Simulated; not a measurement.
Geometry (Å), basis def2-TZVP:
```xyz
4

O      1.36186    -0.14860    -0.35688
S      0.16703    -0.00768     0.40479
F     -0.63441     1.23198    -0.22845
F     -0.87308    -1.08624    -0.17395
```

Output of a run of the program:

```
WARN dft: RAYON_NUM_THREADS=1 ignored (pool sized by the plan → 1); use --threads N
Functional definition: HF
these checks for a lower state are left out or cut short: cluster_reference
integrals: 0.10 GiB planned
914 factors; integrals over basis functions are off by at most 3.3e-4 eV
mean field: 0.35 GiB planned
mean field evaluation 1: about -18264.0708 eV, gradient 5.1e1 eV
mean field evaluation 2: about -18264.4193 eV, gradient 5.2e1 eV
mean field evaluation 4: about -18268.9037 eV, gradient 4.2e0 eV
mean field evaluation 8: about -18268.9806 eV, gradient 8.6e-1 eV
mean field evaluation 16: about -18268.9824 eV, gradient 6.5e-6 eV
mean field -18268.98235938 eV, -671.3727185461 hartree, gradient 6.5e-6 eV, S^2 0.000000; 0 other end points of the search recorded, 0 dependent functions left out
8 core orbitals not correlated
reference -18268.98235938 eV, -671.3727185461 hartree; 13, 13 occupied and 109, 109 virtual orbitals, 914 factors
densities: 0.31 GiB planned
second order -25.09673106 eV of doubles, -0.00000000 eV of singles
the calculation of the forces begins
relax step   1: F+E_penalty+E_count = -18294.07909044 eV  Δ(F+E_penalty+E_count) = +0.000e0 eV  max|allowed force component| = 4.504e-1 eV/Å  Δτ_max = 0.0000 Å  (63 SCF iters, accepted)
these checks for a lower state are left out or cut short: starts, cluster_reference, orbital_swaps, neighbouring_geometries, increment
integrals: 0.10 GiB planned
914 factors; integrals over basis functions are off by at most 3.3e-4 eV
mean field: 0.35 GiB planned
mean field -18269.00066532 eV, -671.3733912769 hartree, gradient 1.7e-6 eV, S^2 0.000000; 0 other end points of the search recorded, 0 dependent functions left out
8 core orbitals not correlated
reference -18269.00066532 eV, -671.3733912769 hartree; 13, 13 occupied and 109, 109 virtual orbitals, 914 factors
densities: 0.31 GiB planned
second order -25.08144783 eV of doubles, -0.00000000 eV of singles
the calculation of the forces begins
mean field evaluation 32: about -18269.0007 eV, gradient 1.7e-6 eV
relax step   2: F+E_penalty+E_count = -18294.08211314 eV  Δ(F+E_penalty+E_count) = -3.023e-3 eV  max|allowed force component| = 3.207e-1 eV/Å  Δτ_max = 0.0046 Å  (65 SCF iters, accepted)
these checks for a lower state are left out or cut short: starts, cluster_reference, orbital_swaps, neighbouring_geometries, increment
integrals: 0.10 GiB planned
914 factors; integrals over basis functions are off by at most 3.2e-4 eV
mean field: 0.35 GiB planned
mean field -18269.03856401 eV, -671.3747840282 hartree, gradient 1.7e-6 eV, S^2 0.000000; 0 other end points of the search recorded, 0 dependent functions left out
8 core orbitals not correlated
reference -18269.03856401 eV, -671.3747840282 hartree; 13, 13 occupied and 109, 109 virtual orbitals, 914 factors
densities: 0.31 GiB planned
second order -25.04627319 eV of doubles, -0.00000000 eV of singles
the calculation of the forces begins
relax step   3: F+E_penalty+E_count = -18294.08483720 eV  Δ(F+E_penalty+E_count) = -2.724e-3 eV  max|allowed force component| = 9.931e-3 eV/Å  Δτ_max = 0.0090 Å  (65 SCF iters, accepted)
these checks for a lower state are left out or cut short: starts, cluster_reference, orbital_swaps, neighbouring_geometries, increment
integrals: 0.10 GiB planned
914 factors; integrals over basis functions are off by at most 3.2e-4 eV
mean field: 0.35 GiB planned
mean field -18269.03758264 eV, -671.3747479636 hartree, gradient 1.7e-6 eV, S^2 0.000000; 0 other end points of the search recorded, 0 dependent functions left out
8 core orbitals not correlated
reference -18269.03758264 eV, -671.3747479636 hartree; 13, 13 occupied and 109, 109 virtual orbitals, 914 factors
densities: 0.31 GiB planned
second order -25.04726129 eV of doubles, -0.00000000 eV of singles
the calculation of the forces begins
relax step   4: F+E_penalty+E_count = -18294.08484393 eV  Δ(F+E_penalty+E_count) = -6.735e-6 eV  max|allowed force component| = 5.194e-3 eV/Å  Δτ_max = 0.0006 Å  (65 SCF iters, accepted)
these checks for a lower state are left out or cut short: starts, cluster_reference, orbital_swaps, neighbouring_geometries, increment
integrals: 0.10 GiB planned
914 factors; integrals over basis functions are off by at most 3.2e-4 eV
mean field: 0.35 GiB planned
mean field evaluation 64: about -18269.0377 eV, gradient 9.1e-3 eV
mean field -18269.03792381 eV, -671.3747605013 hartree, gradient 1.7e-6 eV, S^2 0.000000; 0 other end points of the search recorded, 0 dependent functions left out
8 core orbitals not correlated
reference -18269.03792381 eV, -671.3747605013 hartree; 13, 13 occupied and 109, 109 virtual orbitals, 914 factors
densities: 0.31 GiB planned
second order -25.04691811 eV of doubles, -0.00000000 eV of singles
the calculation of the forces begins
relax step   5: F+E_penalty+E_count = -18294.08484192 eV  Δ(F+E_penalty+E_count) = +2.015e-6 eV  max|allowed force component| = 1.094e-2 eV/Å  Δτ_max = 0.0005 Å  (65 SCF iters, rejected (line search))
these checks for a lower state are left out or cut short: starts, cluster_reference, orbital_swaps, neighbouring_geometries, increment
integrals: 0.10 GiB planned
914 factors; integrals over basis functions are off by at most 3.2e-4 eV
mean field: 0.35 GiB planned
mean field -18269.03774444 eV, -671.3747539097 hartree, gradient 1.7e-6 eV, S^2 0.000000; 0 other end points of the search recorded, 0 dependent functions left out
8 core orbitals not correlated
reference -18269.03774444 eV, -671.3747539097 hartree; 13, 13 occupied and 109, 109 virtual orbitals, 914 factors
densities: 0.31 GiB planned
second order -25.04710079 eV of doubles, -0.00000000 eV of singles
the calculation of the forces begins
relax step   6: F+E_penalty+E_count = -18294.08484523 eV  Δ(F+E_penalty+E_count) = -1.298e-6 eV  max|allowed force component| = 4.761e-4 eV/Å  Δτ_max = 0.0003 Å  (64 SCF iters, accepted)
these checks for a lower state are left out or cut short: cluster_reference
integrals: 0.10 GiB planned
914 factors; integrals over basis functions are off by at most 3.2e-4 eV
mean field: 0.35 GiB planned
mean field evaluation 96: about -18269.0377 eV, gradient 1.4e-6 eV
mean field -18269.03774444 eV, -671.3747539097 hartree, gradient 1.7e-6 eV, S^2 0.000000; 1 other end points of the search recorded, 0 dependent functions left out
8 core orbitals not correlated
reference -18269.03774444 eV, -671.3747539097 hartree; 13, 13 occupied and 109, 109 virtual orbitals, 914 factors
densities: 0.31 GiB planned
second order -25.04710079 eV of doubles, -0.00000000 eV of singles
the calculation of the forces begins
Total energy: -18294.08484523 eV, -672.2952178861 hartree
Atom 0 at     1.361600    -0.148574    -0.356838 Å, force     0.000209    -0.000028    -0.000266 eV/Å
Atom 1 at     0.163157    -0.007342     0.402205 Å, force    -0.000154     0.000027     0.000476 eV/Å
Atom 2 at    -0.633646     1.219123    -0.226882 Å, force    -0.000019     0.000082    -0.000107 eV/Å
Atom 3 at    -0.869710    -1.073745    -0.172973 Å, force    -0.000036    -0.000081    -0.000103 eV/Å
Dipole moment:    -0.094543     0.017329     0.323051 e Å
Checks for a lower state left out: cluster_reference
```

Question: Write an input that produces this run.

Answer: One answer among several that fit: 
Input:
```yaml
crystal:
  periodic: [false, false, false]
  atoms:
    - {symbol: O, position_ang: [1.36185604, -0.14860171, -0.35687594]}
    - {symbol: S, position_ang: [0.16703457, -0.00768004, 0.40478800]}
    - {symbol: F, position_ang: [-0.63440715, 1.23198408, -0.22845242]}
    - {symbol: F, position_ang: [-0.87308190, -1.08624028, -0.17394763]}
basis:
  gaussian:
    orbitals: def2-TZVP
magnetization: {spin_polarized: false}
correlation: {method: mp2, electrons: outside_noble_gas}
relax: {f_tol: 0.003, max_steps: 100}
```
